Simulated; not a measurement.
**Question.** Predict a relaxed structure of WS2(OMe)2 (C₂H₆O₂S₂W), charge 0, singlet, at PBE-D4/def2-SVP.

**Answer.** 
Cartesian coordinates in Å:
```
W 0.3676 0.4093 0.0980
S 0.3621 1.7919 1.7580
S 2.0702 0.8920 -1.1417
O -1.2076 0.6176 -0.8891
C -1.9784 1.5835 -1.5715
H -2.2581 2.4117 -0.8853
H -2.9013 1.0976 -1.9509
H -1.4070 1.9987 -2.4295
O 0.5418 -1.3405 0.7360
C 1.4289 -2.1912 1.4304
H 2.4106 -2.2357 0.9114
H 0.9892 -3.2096 1.4656
H 1.5822 -1.8252 2.4685
```
Point group C2v (tolerance 0.1 Å). The metal has 4 neighbours: S 2.16 Å, S 2.16 Å, O 1.87 Å, O 1.87 Å. This is one stationary point.

In the def2 sets W takes a core potential; there is no spin–orbit coupling.

Run time: the PBE-D4/def2-SVP relaxation behind this (13 atoms in its input) took 22 s on 4 threads of Intel Xeon Platinum 8259CL. The host was shared with other jobs. The program was a development build.
